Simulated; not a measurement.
Reaction (formal exchange of groups at the Si–N bond): `N[SiH]1N=C1Cl` + `FCF` → `FC(F)[SiH]1N=C1Cl` + NH₃

Calculated with an electronic-structure code (gas phase, PBE0-D4/def2-TZVP geometries, no zero-point term in ΔE). CBS: MP2 limit from def2 TZ/QZ plus the TZ coupled-cluster correction, frozen cores. This one scheme is used for every species. Functionals use def2-TZVPP. B3LYP here is the variant with VWN-RPA as its local correlation; programs differ in this. HSE06 is defined as in plane-wave codes. Each species was taken in one conformer, which may not be the lowest.

`N[SiH]1N=C1Cl`:

Z-matrix (Å, degrees):
```
Si
N 1 1.775
C 1 1.766 2 42.3
N 1 1.683 2 121.5 3 -108.7
H 1 1.472 2 120.2 3 108.2
Cl 3 1.726 1 162.8 2 -171.9
H 4 1.005 1 124.1 2 34.8
H 4 1.005 1 122.3 2 -143.4
```

`FCF`:

```xyz
5

F     1.143    0.095   -0.632
C    -0.019    0.045    0.056
F    -0.774   -0.958   -0.446
H     0.202   -0.172    1.105
H    -0.552    0.990   -0.083
```

`FC(F)[SiH]1N=C1Cl`:

Cartesian coordinates in Å:
```
F -0.843 1.796 0.161
C -0.144 1.170 -0.818
F 0.971 1.911 -1.088
Si 0.389 -0.577 -0.243
N -0.889 -1.625 0.451
C -0.090 -1.203 1.341
Cl -0.066 -1.480 3.020
H -0.765 1.172 -1.723
H 1.436 -1.164 -1.101
```

NH₃:

Cartesian coordinates in Å:
```
N -0.130 -0.003 -0.250
H 0.207 0.922 -0.014
H -0.746 -0.295 0.499
H 0.669 -0.624 -0.235
```

| level | ΔE (kJ/mol) | difference from CCSD(T)/CBS |
| --- | --- | --- |
| LDA (SPW92) | 101.9 | -10.9 |
| PBE-D4 | 96.2 | -16.6 |
| revPBE-D4 | 95.2 | -17.6 |
| BLYP-D4 | 99.9 | -12.9 |
| r2SCAN-D4 | 108.3 | -4.5 |
| B97M-V | 110.9 | -1.9 |
| PBE0-D4 | 107.1 | -5.7 |
| B3LYP-D4 | 108.9 | -3.9 |
| r2SCANh-D4 | 111.3 | -1.5 |
| r2SCAN0-D4 | 115.5 | 2.7 |
| HSE06-D4 | 107.0 | -5.8 |
| BHLYP-D4 | 120.7 | 7.9 |
| CAM-B3LYP-D4 | 114.5 | 1.7 |
| ωB97X-V | 111.1 | -1.7 |
| B2PLYP | 114.5 | 1.7 |
| PBE-QIDH | 117.5 | 4.7 |
| PBE | 97.8 | -15.0 |
| BLYP | 102.6 | -10.2 |
| r2SCAN | 109.0 | -3.8 |
| PBE0 | 108.7 | -4.1 |
| B3LYP | 111.3 | -1.5 |
| r2SCANh | 112.0 | -0.8 |
| HSE06 | 108.5 | -4.3 |
| BHLYP | 123.1 | 10.3 |
| CAM-B3LYP | 116.2 | 3.4 |
| LC-ωPBE | 114.4 | 1.6 |
| RPA@PBE/def2-TZVPP | 106.3 | -6.5 |
| MP2/def2-SVP | 112.1 | -0.7 |
| CCSD/def2-SVP | 109.1 | -3.7 |
| CCSD(T)/def2-SVP | 105.0 | -7.8 |
| HF/def2-TZVPP | 136.6 | 23.8 |
| MP2/def2-TZVPP | 118.3 | 5.5 |
| SCS-MP2/def2-TZVPP | 119.0 | 6.2 |
| CCSD/def2-TZVPP | 116.5 | 3.7 |
| CCSD(T)/def2-TZVPP | 112.4 | -0.4 |
| HF/def2-QZVPP | 137.7 | 24.9 |
| SCS-MP2/def2-QZVPP | 119.8 | 7.0 |
| HF/CBS(def2) | 137.8 | 25.0 |
| MP2/CBS(def2) | 118.7 | 5.9 |
| CCSD/CBS(def2) | 117.0 | 4.2 |
| CCSD(T)/CBS | 112.8 | 0 |

**Question.** What do rigid-rotor, harmonic-oscillator terms from PBE0-D4/def2-TZVP frequencies (298.15 K, 1 bar) make of the CCSD(T)/CBS value? (Estimate.)

**Answer.** Computed: ΔZPE = -5.5 kJ/mol, ΔH = +110.2 kJ/mol, ΔS = -7 J/(mol·K), ΔG = +112.4 kJ/mol. Modes under 50 cm⁻¹ make the entropy rough.

Largest T1 diagnostic among the species: 0.014.

From r2SCAN to r2SCAN0 (25 % exact exchange), in def2-TZVPP and without D4, ΔE moves by +7.3 kJ/mol. In def2-TZVPP, CCSD(T) changes the Hartree–Fock value by −24.3 kJ/mol (the triples alone add −4.1 kJ/mol) and MP2 changes it by −18.3 kJ/mol. At CCSD(T), def2-SVP lies −7.8 kJ/mol from the extrapolated value and def2-TZVPP −0.4 kJ/mol.

CCSD(T)/CBS has its own doubt, a few kJ/mol and more with outer-core shells, so smaller differences from it don't rank the levels.

Wall times of runs on species here (4 to 9 atoms): revPBE-D4/def2-TZVPP single point (4 runs), 0.4 to 3 s each on 2 to 4 threads; CCSD(T)/def2-SVP single point (4 runs), 0.3 to 12 s each on 2 to 4 threads; B3LYP-D4/def2-TZVPP single point (4 runs), 0.65 to 8 s each on 2 to 4 threads; r2SCAN-D4/def2-TZVPP single point (4 runs), 0.9 to 7 s each on 2 to 4 threads; CCSD(T)/def2-QZVPP single point (2 runs), 10 to 17 s each on 2 threads; PBE0-D4/def2-TZVP vibrational analysis (4 runs), 7 s to 3.6 min each on 2 to 4 threads. They ran on various AMD EPYC and Arm Neoverse processors (where recorded). Some hosts were shared with other jobs. The program was a development build.
